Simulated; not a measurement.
`[SiH3][SiH2]C[SeH]` + H₂S → `[SiH3][SiH2]CS` + H₂Se  (substitution at a C–Se bond)

Gas-phase electronic energies from the program, PBE0-D4/def2-TZVP geometries. CCSD(T)/CBS adds triple-zeta CCSD(T) − MP2 to the extrapolated MP2 energy (def2 sets, frozen cores). This one scheme is used for every species. For Se outer-core shells are correlated without core-valence functions, which leaves a few kJ/mol of doubt a bond. Scalar relativity is left out up to krypton. Each species was taken in one conformer, which may not be the lowest.

`[SiH3][SiH2]C[SeH]`:

```xyz
12

Si    1.700    0.817   -0.284
Si   -0.468    0.154   -0.868
C    -1.455   -0.207    0.690
Se   -0.507   -1.512    1.798
H     1.644    1.655    0.945
H     2.290    1.633   -1.381
H     2.588   -0.348   -0.038
H    -0.425   -1.087   -1.693
H    -1.149    1.211   -1.674
H    -2.470   -0.554    0.494
H    -1.515    0.690    1.311
H    -0.232   -2.452    0.701
```

H₂S:

Z-matrix (Å, degrees):
```
S
H 1 1.341
H 1 1.341 2 92.3
```

`[SiH3][SiH2]CS`:

Z-matrix (Å, degrees):
```
Si
Si 1 2.344
H 1 1.488 2 110.8
H 1 1.489 2 110.3 3 120.2
H 1 1.489 2 110.4 3 -120.3
C 2 1.883 1 111.4 3 179.8
H 2 1.487 1 110.2 3 -58.8
H 2 1.491 1 109.3 3 60.2
S 6 1.813 2 112.1 1 -177.9
H 6 1.092 2 112.0 1 -52.8
H 6 1.093 2 109.1 1 65.8
H 9 1.343 6 97.3 2 49.6
```

H₂Se:

```xyz
3

Se   -0.557    0.174    0.358
H     0.888    0.278    0.592
H    -0.331   -0.451   -0.950
```

```csv
species,MP2/def2-QZVPP energy (Eh)
`[SiH3][SiH2]C[SeH]`,-3021.37251
H₂S,-398.92680
`[SiH3][SiH2]CS`,-1018.65020
H₂Se,-2401.64268
```

(1) Work out ΔE.

Largest T1 diagnostic among the species: 0.012.

## Answers

(1) ΔE = (-1018.65020) + (-2401.64268) − (-3021.37251) − (-398.92680) = 0.00643 Eh = +16.9 kJ/mol. CCSD(T)/CBS gives +14.0 kJ/mol.

In def2-TZVPP, CCSD(T) changes the Hartree–Fock value by +9.1 kJ/mol (the triples alone add +0.9 kJ/mol) and MP2 changes it by +11.7 kJ/mol. The D4 term adds +5.4 kJ/mol with B3LYP and +2.9 kJ/mol with PBE0; it sums over pairs of atoms, weighted by their polarisabilities, and B3LYP, whose exchange is more repulsive, gets the larger term.

B3LYP here is the variant with VWN-RPA as its local correlation; programs differ in this.

Wall-clock times of runs on species here (3 to 12 atoms): PBE0-D4/def2-TZVPP single point (4 runs), 0.25 to 2 s each on 2 to 4 threads; PBE0-D4/def2-TZVP vibrational analysis (3 runs), 2.9 to 81 s each on 2 to 4 threads; CCSD(T)/def2-QZVPP single point (2 runs), 7.5 to 8 s each on 2 threads; PBE0-D4/def2-TZVP relaxation (4 runs), 0.6 to 14 s each on 2 to 4 threads; MP2/def2-QZVPP single point (2 runs), 11 to 14 s each on 4 threads; CCSD(T)/def2-TZVPP single point (4 runs), 0.3 to 68 s each on 2 to 4 threads. They ran on various AMD EPYC and Intel Xeon processors (where recorded). Some hosts were shared, and the program was a development build.
